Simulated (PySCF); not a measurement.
Radial density of Rn⁷⁷⁺ (radon, charge +77)

M06, [He] 2s2 2p5, 2P determinant. Calculation: PySCF 2.14, in an uncontracted even-tempered set (18 s from 60 bohr⁻², ratio 2.2; 13 p from 78 bohr⁻², ratio 2.2; 5 d from 300 bohr⁻², ratio 2.4; 5 f from 450 bohr⁻², ratio 2.4; 4 g from 680 bohr⁻², ratio 2.4); scalar relativity by spin-free X2C-1e.

| r (bohr) | 4πr²ρ (e/bohr) | 4πr²(ρα − ρβ) |
| --- | --- | --- |
| 0.0130 | 108.7 | 2.9764 |
| 0.0219 | 86.12 | 8.7106 |
| 0.0368 | 110.0 | 16.0291 |
| 0.0620 | 97.26 | 13.0738 |
| 0.104 | 20.38 | 2.6503 |
| 0.175 | 0.3753 | 0.0513 |
| 0.295 | 0.0001444 | 0.0000 |

Densities and radii are taken from the X2C orbitals without a picture-change correction, which distorts them close to the nucleus.

Spin-orbit coupling, absent here, splits the open shell strongly.
